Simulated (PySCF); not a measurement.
CH4FNOSW, SMILES [S]=[W]([F])(=[NH])[O]C, multiplicity 1.

Geometry: PBE0-D3(BJ)/def2-SVP. The spin state was assumed, not searched. The def2 effective core potentials stand for the cores of W; spin–orbit coupling is left out. One conformer was computed; it need not be the lowest.

Two levels are set side by side: PBE/def2-TZVP (PySCF) and HF/def2-TZVP (PySCF). Same geometry, gas phase. Differences are taken from unrounded values.

```json
[
 {"quantity": "orbital gap (eV)", "HF": "11.44", "PBE": "3.52", "PBE minus HF": "-7.93"},
 {"quantity": "highest occupied level (eV)", "HF": "-9.93", "PBE": "-6.13", "PBE minus HF": "3.80"},
 {"quantity": "lowest empty level (eV)", "HF": "1.51", "PBE": "-2.61", "PBE minus HF": "-4.12"},
 {"quantity": "dipole moment (D)", "HF": "4.00", "PBE": "3.80", "PBE minus HF": "-0.20"},
 {"quantity": "mean polarisability (bohr³)", "HF": "77.3", "PBE": "85.7", "PBE minus HF": "8.4"}
]
```

PBE's occupied levels lie high since its potential decays too fast outside the molecule; exact exchange lowers them and widens the gap. PBE's more diffuse valence density responds more strongly to a field. Differences between two approximate levels are no errors against the true value.

Rough cost on one machine, each run with all the roots and properties that it gave: HF against PBE about 1/2.
